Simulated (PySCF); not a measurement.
C4H11NSi, SMILES C[SiH2]N=C(C)C. Atoms are numbered in the order given.

```xyz
17

C      2.8476    -0.2253    -0.5370
Si     1.1780    -0.7792     0.1086
N     -0.0013     0.4716    -0.2330
C     -1.2434     0.4921     0.0432
C     -1.9721    -0.6328     0.7639
C     -2.0881     1.6822    -0.3453
H      2.7996    -0.0465    -1.6230
H      3.6224    -0.9847    -0.3433
H      3.1540     0.7155    -0.0524
H      0.7809    -2.0675    -0.5488
H      1.2630    -1.0324     1.5847
H     -1.5194    -0.7967     1.7560
H     -3.0446    -0.4331     0.8997
H     -1.8602    -1.5741     0.2006
H     -2.9133     1.3672    -1.0078
H     -2.5574     2.1282     0.5491
H     -1.4720     2.4344    -0.8538
```

The structure is a stationary point at B3LYP-D3(BJ)/def2-SVP. The geometry has at least one imaginary mode, so it is a saddle point at that level. This is a generated structure with no PubChem entry under its InChIKey; it may be hypothetical. The values are those of a single conformer.

Two levels are set side by side: PBE/pcSseg-1 (PySCF) and PBE0/pcSseg-1 (PySCF). GIAO shifts against NH3 (¹⁵N), TMS (²⁹Si), TMS (¹H), TMS (¹³C) at the same level; non-relativistic, no solvent, atoms listed together averaged. Differences are taken from unrounded values.

| quantity | PBE0 | PBE | PBE minus PBE0 |
|---|---|---|---|
| δ(¹³C) of C1 (ppm) | -0.6 | -0.9 | -0.3 |
| δ(²⁹Si) of Si2 (ppm) | -43.3 | -46.8 | -3.5 |
| δ(¹⁵N) of N3 (ppm) | 373.7 | 372.4 | -1.3 |
| δ(¹³C) of C4 (ppm) | 192.9 | 190.6 | -2.3 |
| δ(¹H) of H10, H11 (ppm) | 5.04 | 5.22 | 0.18 |

Rough cost on one machine, each run with all the roots and properties that it gave: PBE0 against PBE within a factor of 2.
